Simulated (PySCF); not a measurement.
C6H4BrNO2.
Bonds: O1–N2 (double), N2–O3, N2–C4, C4–C5 (aromatic), C5–C6 (aromatic), C6–C7 (aromatic), C7–Br8, C7–C9 (aromatic), C9–C10 (aromatic), C4–C10 (aromatic). Hydrogens: H11 on C5; H12 on C6; H13 on C9; H14 on C10.
Bond orders are those of one Lewis drawing.

Method: PBE0-D3(BJ)/def2-SVP geometry optimisation, gas phase (PySCF 2.14.0); density fitting, grid level 1; the optimiser is geomeTRIC in internal coordinates, started from a GFN2-xTB structure.

Step 0: E = -81876.5821 eV
```
atom  x, y, z in Å  |  force x, y, z in eV/Å
O1     -2.9282    0.9498    0.4693   -0.040   0.059   0.005
N2     -2.3538   -0.0823    0.2010   -0.576  -0.022   0.051
O3     -2.8927   -1.1535    0.0294   -0.042  -0.058  -0.009
C4     -0.9159   -0.0319    0.0761    0.610   0.024  -0.053
C5     -0.2571    1.1773    0.2678   -0.232  -0.158  -0.007
C6      1.1171    1.2259    0.1499    0.081  -0.124  -0.039
C7      1.8122    0.0634   -0.1578    0.678   0.019  -0.049
Br8     3.6997    0.1299   -0.3199   -0.282  -0.013   0.026
C9      1.1573   -1.1466   -0.3485    0.073   0.137   0.016
C10    -0.2171   -1.1938   -0.2316   -0.239   0.134   0.056
H11    -0.8296    2.0604    0.5069   -0.247   0.315   0.088
H12     1.6479    2.1537    0.2944    0.219   0.390   0.062
H13     1.7189   -2.0367   -0.5849    0.231  -0.373  -0.102
H14    -0.7594   -2.1160   -0.3741   -0.234  -0.330  -0.044
```

**Question.** Estimate the geometry and energy of step 1. (The exact step hangs on the optimiser's Hessian estimate; all steps are aligned on step 0, rigid shifts and turns removed.)

**Answer.** E = -81876.6098 eV, largest force 0.127 eV/Å
```
atom  x, y, z in Å  |  force x, y, z in eV/Å
O1     -2.9435    0.9572    0.4363   -0.041  -0.004   0.010
N2     -2.3711   -0.0830    0.2029    0.124   0.013  -0.023
O3     -2.9024   -1.1609    0.0628   -0.039  -0.009   0.001
C4     -0.9067   -0.0319    0.0760   -0.116  -0.009   0.022
C5     -0.2570    1.1809    0.2721   -0.002   0.059   0.009
C6      1.1264    1.2299    0.1522    0.030   0.056   0.012
C7      1.8295    0.0646   -0.1607   -0.087  -0.009   0.019
Br8     3.6964    0.1271   -0.3147    0.115   0.008  -0.016
C9      1.1657   -1.1485   -0.3559    0.035  -0.055  -0.015
C10    -0.2174   -1.1982   -0.2343    0.002  -0.050  -0.018
H11    -0.8429    2.0678    0.5172    0.008  -0.023  -0.014
H12     1.6619    2.1697    0.3019   -0.015  -0.034  -0.003
H13     1.7327   -2.0489   -0.6013   -0.020   0.030   0.012
H14    -0.7724   -2.1263   -0.3767    0.006   0.027   0.005
```

The energy changes by -0.0277 eV. The first-order estimate −F·Δx gives -0.0616 eV and the mean of the old and new forces, exact on a quadratic surface, -0.0281 eV. The step makes an angle of 56° with the force vector and moves no atom by more than 0.037 Å.

What follows is the cost of the whole optimisation. The run took 1.8 min of wall time on one thread of an Intel Xeon 6975P-C, no GPU, shared host with 384 logical CPUs at a one-minute load of 106, and the process peaked at 0.83 GiB of memory.
